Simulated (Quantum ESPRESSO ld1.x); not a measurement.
Input file for ld1.x (Quantum ESPRESSO 7.5):

```
 &input
    zed=86.0,
    iswitch=1,
    rel=2,
    dft='REVPBE',
    config='[Hg] 6p2.5 5f0.5 7s0 6d0 7p0 6f0',
    rel_dist='average',
    verbosity='high',
    lsmall=.true.,
    prefix='ld1',
    max_out_wfc=37,
    file_charge='ld1.rho',
 /
```

Command: `OMP_NUM_THREADS=1 ld1.x < ld1.in > ld1.out`

Output:

```
     Program LD1 v.7.5 starts

     --------------------------- All-electron run ----------------------------

     dirac relativistic calculation

     atomic number is 86.00
     dft =REVPBE   lsd =0 sic =0 latt =0  beta=0.20 tr2=1.0E-14
     Exchange-correlation= REVPBE
                           (   1   4   4   4   0   0   0)
     mesh =2133 r(mesh) =  99.64887 a.u. xmin = -8.00 dx = 0.00800
     1 Ry =  13.60569312 eV, c = 137.03599908

     n l j   nl                  e(Ry)          e(Ha)          e(eV)
     Spin orbit split results
     1 0 0.5 1S 1( 2.00)   -7238.892935460   -3619.446467730 -98490.1558301
     2 0 0.5 2S 1( 2.00)   -1318.761650273    -659.380825137 -17942.6663160
     2 1 0.5 2P 1( 2.00)   -1268.484575854    -634.242287927 -17258.6118703
     2 1 1.5 2P 1( 4.00)   -1066.243476259    -533.121738129 -14506.9815324
     3 0 0.5 3S 1( 2.00)    -325.130282730    -162.565141365  -4423.6228518
     3 1 0.5 3P 1( 2.00)    -302.417075030    -151.208537515  -4114.5939180
     3 1 1.5 3P 1( 4.00)    -256.671190874    -128.335595437  -3492.1894565
     4 0 0.5 4S 1( 2.00)     -79.285700481     -39.642850241  -1078.7369098
     4 1 0.5 4P 1( 2.00)     -69.289743754     -34.644871877   -942.7349901
     4 1 1.5 4P 1( 4.00)     -57.791870891     -28.895935445   -786.2984603
     3 2 1.5 3D 1( 4.00)    -219.986481367    -109.993240684  -2993.0685567
     3 2 2.5 3D 1( 6.00)    -210.413721659    -105.206860830  -2862.8245258
     5 0 0.5 5S 1( 2.00)     -17.083618268      -8.541809134   -232.4344676
     5 1 0.5 5P 1( 2.00)     -13.467184604      -6.733592302   -183.2303809
     5 1 1.5 5P 1( 4.00)     -11.063486025      -5.531743012   -150.5263957
     4 2 1.5 4D 1( 4.00)     -41.669590631     -20.834795315   -566.9436627
     4 2 2.5 4D 1( 6.00)     -39.528246556     -19.764123278   -537.8091923
     6 0 0.5 6S 1( 2.00)      -3.750069644      -1.875034822    -51.0222968
     5 2 1.5 5D 1( 4.00)      -5.884243401      -2.942121700    -80.0592100
     5 2 2.5 5D 1( 6.00)      -5.556337280      -2.778168640    -75.5978199
     4 3 2.5 4F 1( 6.00)     -18.485669271      -9.242834636   -251.5103433
     4 3 3.5 4F 1( 8.00)     -17.968054228      -8.984027114   -244.4678318
     6 1 0.5 6P 1( 0.83)      -2.815055254      -1.407527627    -38.3007779
     6 1 1.5 6P 1( 1.67)      -2.458282539      -1.229141269    -33.4466378
     5 3 2.5 5F 1( 0.21)      -1.100763196      -0.550381598    -14.9766462
     5 3 3.5 5F 1( 0.29)      -1.087295520      -0.543647760    -14.7934092
     7 0 0.5 7S 1( 0.00)      -1.362460976      -0.681230488    -18.5372259
     6 2 1.5 6D 1( 0.00)      -1.380602697      -0.690301348    -18.7840566
     6 2 2.5 6D 1( 0.00)      -1.346430329      -0.673215164    -18.3191179
     7 1 0.5 7P 1( 0.00)      -1.104174861      -0.552087431    -15.0230643
     7 1 1.5 7P 1( 0.00)      -1.020882144      -0.510441072    -13.8898092
     6 3 2.5 6F 1( 0.00)      -0.589733975      -0.294866988     -8.0237395
     6 3 3.5 6F 1( 0.00)      -0.585491644      -0.292745822     -7.9660196
     Averaged results
     1 0     1S 1( 2.00)   -7238.892935460   -3619.446467730 -98490.1558301
     2 0     2S 1( 2.00)   -1318.761650273    -659.380825137 -17942.6663160
     2 1     2P 1( 6.00)   -1133.657176124    -566.828588062 -15424.1916450
     3 0     3S 1( 2.00)    -325.130282730    -162.565141365  -4423.6228518
     3 1     3P 1( 6.00)    -271.919818926    -135.959909463  -3699.6576104
     4 0     4S 1( 2.00)     -79.285700481     -39.642850241  -1078.7369098
     4 1     4P 1( 6.00)     -61.624495178     -30.812247589   -838.4439703
     3 2     3D 1(10.00)    -214.242825543    -107.121412771  -2914.9221381
     5 0     5S 1( 2.00)     -17.083618268      -8.541809134   -232.4344676
     5 1     5P 1( 6.00)     -11.864718884      -5.932359442   -161.4277241
     4 2     4D 1(10.00)     -40.384784186     -20.192392093   -549.4629805
     6 0     6S 1( 2.00)      -3.750069644      -1.875034822    -51.0222968
     5 2     5D 1(10.00)      -5.687499728      -2.843749864    -77.3823759
     4 3     4F 1(14.00)     -18.189889247      -9.094944623   -247.4860510
     6 1     6P 1( 2.50)      -2.577206777      -1.288603388    -35.0646845
     5 3     5F 1( 0.50)      -1.093067381      -0.546533691    -14.8719394
     7 0     7S 1( 0.00)      -1.362460976      -0.681230488    -18.5372259
     6 2     6D 1( 0.00)      -1.360099276      -0.680049638    -18.5050934
     7 1     7P 1( 0.00)      -1.048646383      -0.524323191    -14.2675609
     6 3     6F 1( 0.00)      -0.587309786      -0.293654893     -7.9907567

     final scf error:  7.6E-15 reached in  35 iterations

     Etot =  -47238.264354 Ry,  -23619.132177 Ha, -642709.328462 eV

     Ekin =   56079.356224 Ry,   28039.678112 Ha,  762998.511323 eV
     Encl = -120264.014969 Ry,  -60132.007485 Ha,-1636275.281408 eV
     Eh   =   17794.064163 Ry,    8897.032081 Ha,  242100.576408 eV
     Exc  =    -847.669772 Ry,    -423.834886 Ha,  -11533.134785 eV

     normalization and overlap integrals

     s(1S/1S) =  1.000000  <r> =   0.0150  <r2> =    0.0003  r(max) =   0.0091
     LC norm =  0.89082536 + SC norm =  0.10917464 =  1.00000000
     s(1S/2S) = -0.000000
     s(1S/3S) = -0.000000
     s(1S/4S) =  0.000000
     s(1S/5S) =  0.000000
     s(1S/6S) =  0.000000
     s(1S/7S) =  0.000000
     s(2S/2S) =  1.000000  <r> =   0.0625  <r2> =    0.0047  r(max) =   0.0536
     LC norm =  0.97461060 + SC norm =  0.02538940 =  1.00000000
     s(2S/3S) =  0.000000
     s(2S/4S) =  0.000000
     s(2S/5S) =  0.000000
     s(2S/6S) =  0.000000
     s(2S/7S) =  0.000000
     s(2P/2P) =  1.000000  <r> =   0.0510  <r2> =    0.0033  r(max) =   0.0395
     LC norm =  0.97451921 + SC norm =  0.02548079 =  1.00000000
     s(2P/3P) =  0.000000
     s(2P/4P) =  0.000000
     s(2P/5P) =  0.000000
     s(2P/6P) =  0.000000
     s(2P/7P) =  0.000000
     s(2P/2P) =  1.000000  <r> =   0.0605  <r2> =    0.0045  r(max) =   0.0472
     LC norm =  0.97792128 + SC norm =  0.02207872 =  1.00000000
     s(2P/3P) =  0.000000
     s(2P/4P) =  0.000000
     s(2P/5P) =  0.000000
     s(2P/6P) =  0.000000
     s(2P/7P) =  0.000000
     s(3S/3S) =  1.000000  <r> =   0.1625  <r2> =    0.0304  r(max) =   0.1504
     LC norm =  0.99138414 + SC norm =  0.00861586 =  1.00000000
     s(3S/4S) =  0.000000
     s(3S/5S) =  0.000000
     s(3S/6S) =  0.000000
     s(3S/7S) =  0.000000
     s(3P/3P) =  1.000000  <r> =   0.1532  <r2> =    0.0275  r(max) =   0.1400
     LC norm =  0.99143989 + SC norm =  0.00856011 =  1.00000000
     s(3P/4P) =  0.000000
     s(3P/5P) =  0.000000
     s(3P/6P) =  0.000000
     s(3P/7P) =  0.000000
     s(3P/3P) =  1.000000  <r> =   0.1703  <r2> =    0.0337  r(max) =   0.1566
     LC norm =  0.99243352 + SC norm =  0.00756648 =  1.00000000
     s(3P/4P) =  0.000000
     s(3P/5P) =  0.000000
     s(3P/6P) =  0.000000
     s(3P/7P) =  0.000000
     s(4S/4S) =  1.000000  <r> =   0.3563  <r2> =    0.1435  r(max) =   0.3374
     LC norm =  0.99696801 + SC norm =  0.00303199 =  1.00000000
     s(4S/5S) =  0.000000
     s(4S/6S) =  0.000000
     s(4S/7S) =  0.000000
     s(4P/4P) =  1.000000  <r> =   0.3563  <r2> =    0.1446  r(max) =   0.3348
     LC norm =  0.99706831 + SC norm =  0.00293169 =  1.00000000
     s(4P/5P) =  0.000000
     s(4P/6P) =  0.000000
     s(4P/7P) =  0.000000
     s(4P/4P) =  1.000000  <r> =   0.3915  <r2> =    0.1741  r(max) =   0.3685
     LC norm =  0.99745059 + SC norm =  0.00254941 =  1.00000000
     s(4P/5P) =  0.000000
     s(4P/6P) =  0.000000
     s(4P/7P) =  0.000000
     s(3D/3D) =  1.000000  <r> =   0.1475  <r2> =    0.0255  r(max) =   0.1212
     LC norm =  0.99254404 + SC norm =  0.00745596 =  1.00000000
     s(3D/4D) =  0.000000
     s(3D/5D) =  0.000000
     s(3D/6D) =  0.000000
     s(3D/3D) =  1.000000  <r> =   0.1526  <r2> =    0.0272  r(max) =   0.1261
     LC norm =  0.99280279 + SC norm =  0.00719721 =  1.00000000
     s(3D/4D) =  0.000000
     s(3D/5D) = -0.000000
     s(3D/6D) =  0.000000
     s(5S/5S) =  1.000000  <r> =   0.7693  <r2> =    0.6622  r(max) =   0.7216
     LC norm =  0.99911671 + SC norm =  0.00088329 =  1.00000000
     s(5S/6S) =  0.000000
     s(5S/7S) =  0.000000
     s(5P/5P) =  1.000000  <r> =   0.8112  <r2> =    0.7399  r(max) =   0.7510
     LC norm =  0.99920659 + SC norm =  0.00079341 =  1.00000000
     s(5P/6P) =  0.000000
     s(5P/7P) =  0.000000
     s(5P/5P) =  1.000000  <r> =   0.8947  <r2> =    0.9000  r(max) =   0.8201
     LC norm =  0.99933027 + SC norm =  0.00066973 =  1.00000000
     s(5P/6P) =  0.000000
     s(5P/7P) =  0.000000
     s(4D/4D) =  1.000000  <r> =   0.3923  <r2> =    0.1776  r(max) =   0.3569
     LC norm =  0.99765588 + SC norm =  0.00234412 =  1.00000000
     s(4D/5D) =  0.000000
     s(4D/6D) =  0.000000
     s(4D/4D) =  1.000000  <r> =   0.4033  <r2> =    0.1875  r(max) =   0.3656
     LC norm =  0.99775202 + SC norm =  0.00224798 =  1.00000000
     s(4D/5D) = -0.000000
     s(4D/6D) = -0.000000
     s(6S/6S) =  1.000000  <r> =   1.7752  <r2> =    3.5153  r(max) =   1.6187
     LC norm =  0.99981047 + SC norm =  0.00018953 =  1.00000000
     s(6S/7S) =  0.000000
     s(5D/5D) =  1.000000  <r> =   1.0513  <r2> =    1.2620  r(max) =   0.9173
     LC norm =  0.99951439 + SC norm =  0.00048561 =  1.00000000
     s(5D/6D) = -0.000000
     s(5D/5D) =  1.000000  <r> =   1.0844  <r2> =    1.3432  r(max) =   0.9471
     LC norm =  0.99954110 + SC norm =  0.00045890 =  1.00000000
     s(5D/6D) = -0.000000
     s(4F/4F) =  1.000000  <r> =   0.4043  <r2> =    0.1936  r(max) =   0.3191
     LC norm =  0.99810257 + SC norm =  0.00189743 =  1.00000000
     s(4F/5F) = -0.000000
     s(4F/6F) = -0.000000
     s(4F/4F) =  1.000000  <r> =   0.4101  <r2> =    0.1991  r(max) =   0.3242
     LC norm =  0.99814179 + SC norm =  0.00185821 =  1.00000000
     s(4F/5F) = -0.000000
     s(4F/6F) = -0.000000
     s(6P/6P) =  1.000000  <r> =   2.0080  <r2> =    4.5140  r(max) =   1.7962
     LC norm =  0.99985282 + SC norm =  0.00014718 =  1.00000000
     s(6P/7P) =  0.000000
     s(6P/6P) =  1.000000  <r> =   2.2197  <r2> =    5.5089  r(max) =   1.9930
     LC norm =  0.99987822 + SC norm =  0.00012178 =  1.00000000
     s(6P/7P) =  0.000000
     s(5F/5F) =  1.000000  <r> =   2.4327  <r2> =    7.2488  r(max) =   1.7677
     LC norm =  0.99990104 + SC norm =  0.00009896 =  1.00000000
     s(5F/6F) =  0.000000
     s(5F/5F) =  1.000000  <r> =   2.4796  <r2> =    7.5161  r(max) =   1.8106
     LC norm =  0.99990536 + SC norm =  0.00009464 =  1.00000000
     s(5F/6F) = -0.000000
     s(7S/7S) =  1.000000  <r> =   3.8577  <r2> =   16.4956  r(max) =   3.6607
     LC norm =  0.99995120 + SC norm =  0.00004880 =  1.00000000
     s(6D/6D) =  1.000000  <r> =   3.0706  <r2> =   10.6174  r(max) =   2.6796
     LC norm =  0.99993461 + SC norm =  0.00006539 =  1.00000000
     s(6D/6D) =  1.000000  <r> =   3.1496  <r2> =   11.1632  r(max) =   2.7667
     LC norm =  0.99993719 + SC norm =  0.00006281 =  1.00000000
     s(7P/7P) =  1.000000  <r> =   4.4058  <r2> =   21.5251  r(max) =   4.1940
     LC norm =  0.99996115 + SC norm =  0.00003885 =  1.00000000
     s(7P/7P) =  1.000000  <r> =   4.7244  <r2> =   24.7399  r(max) =   4.5433
     LC norm =  0.99996512 + SC norm =  0.00003488 =  1.00000000
     s(6F/6F) =  1.000000  <r> =   5.9643  <r2> =   41.0105  r(max) =   5.8688
     LC norm =  0.99996777 + SC norm =  0.00003223 =  1.00000000
     s(6F/6F) =  1.000000  <r> =   6.0056  <r2> =   41.6165  r(max) =   5.9160
     LC norm =  0.99996822 + SC norm =  0.00003178 =  1.00000000

     LC charge = 82.37124981 + SC charge =  0.62875019 = 83.00000000

     ------------------------ End of All-electron run ------------------------
```

Run on one thread of a shared host, so times are rough (Intel(R) Xeon(R) Processor @ 2.60GHz): 1.1 s of CPU time, 1.2 s wall, 35 iterations on 2133 mesh points.
